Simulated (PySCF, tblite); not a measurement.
Isomers of C7H15PSi. Calculated harmonic vibrations of the isolated species, GFN2-xTB (tblite), most abundant isotopes, no scaling. This tight-binding method is rough: wavenumbers can miss measured ones by several per cent, in bad cases by 10 to 20. Modes of hydrogen on phosphorus and silicon can be 10 to 20 % off. One conformer each.

Electronic energies: PBE0/pcSseg-1 single points on the GFN2-xTB geometries (PySCF, gas phase).

```tsv
SMILES	electronic energy, lowest = 0 (kJ/mol)
C=CP([SiH3])C1CCCC1	34.5
CC#C[Si](P)(CC)CC	22.5
CC#C[C@@H](CC)[Si@@H](C)P	68.9
C#CP(C[SiH3])C(C)(C)C	148.5
C=C/P=C(/[SiH3])C(C)(C)C	136.5
C#CP([SiH2]C)C(C)(C)C	99.1
CCCP1C=C([SiH3])CC1	5.7
C1CP(C2CC2)CC[SiH2]1	0.0
```

Q: How do GFN2-xTB zero-point energies change the relative energies?

A: 
```csv
SMILES,ZPE (kJ/mol),of it from modes above 1550 cm⁻¹,electronic (kJ/mol),"with ZPE, lowest = 0 (kJ/mol)",lowest mode (cm⁻¹),rings
C1CP(C2CC2)CC[SiH2]1,519.6,258.9,0.0,2.8,39,2
CCCP1C=C([SiH3])CC1,511.1,264.3,5.7,0.0,41,1
CC#C[Si](P)(CC)CC,512.8,275.5,22.5,18.4,25,0
C=CP([SiH3])C1CCCC1,514.4,265.5,34.5,32.0,27,1
CC#C[C@@H](CC)[Si@@H](C)P,504.4,270.8,68.9,56.5,25,0
C#CP([SiH2]C)C(C)(C)C,506.7,276.1,99.1,88.9,34,0
C=C/P=C(/[SiH3])C(C)(C)C,506.7,267.8,136.5,126.3,41,0
C#CP(C[SiH3])C(C)(C)C,499.5,271.3,148.5,131.2,53,0
```

The zero-point energies span 20.1 kJ/mol, from `C#CP(C[SiH3])C(C)(C)C` to `C1CP(C2CC2)CC[SiH2]1`. With it `CCCP1C=C([SiH3])CC1` becomes the lowest.

Q: And how do the electronic energies of GFN2-xTB itself compare?

A: `C1CP(C2CC2)CC[SiH2]1` 28.9; `CCCP1C=C([SiH3])CC1` 0.0; `CC#C[Si](P)(CC)CC` 147.7; `C=CP([SiH3])C1CCCC1` 3.7; `CC#C[C@@H](CC)[Si@@H](C)P` 124.0; `C#CP([SiH2]C)C(C)(C)C` 137.7; `C=C/P=C(/[SiH3])C(C)(C)C` 142.7; `C#CP(C[SiH3])C(C)(C)C` 149.5 kJ/mol, lowest = 0. Against the energies above, taken from the same isomer `C1CP(C2CC2)CC[SiH2]1`, the largest difference is 96.3 kJ/mol.

Q: What do entropy and thermal enthalpy add at 298.15 K and 1 bar (rigid rotor, harmonic oscillator, one conformer each)?

A: 
| SMILES | point group | symmetry number | S (J/(mol K)) | H − H(0) (kJ/mol) | ZPE + H − H(0) − TS (kJ/mol) |
| --- | --- | --- | --- | --- | --- |
| C1CP(C2CC2)CC[SiH2]1 | Cs | 1 | 430.7 | 31.50 | 422.7 |
| CCCP1C=C([SiH3])CC1 | C1 | 1 | 465.2 | 35.09 | 407.5 |
| CC#C[Si](P)(CC)CC | C1 | 1 | 534.6 | 42.18 | 395.6 |
| C=CP([SiH3])C1CCCC1 | C1 | 1 | 459.3 | 34.29 | 411.7 |
| C#CP([SiH2]C)C(C)(C)C | C1 | 1 | 494.9 | 40.40 | 399.5 |
| C=C/P=C(/[SiH3])C(C)(C)C | C1 | 1 | 466.3 | 37.16 | 404.8 |
| C#CP(C[SiH3])C(C)(C)C | C1 | 1 | 485.2 | 39.49 | 394.4 |

Not tabulated: `CC#C[C@@H](CC)[Si@@H](C)P` (lowest mode only 25 cm⁻¹).

Wall time of the runs with 24 atoms in the input, where recorded: PBE0/pcSseg-1 NMR shielding in PySCF (8 runs), 44 s to 2.8 min each. They ran on one thread of various AMD EPYC, Arm Neoverse and Intel Xeon processors (where recorded). The times give a sense of scale. Some hosts were shared with other jobs.
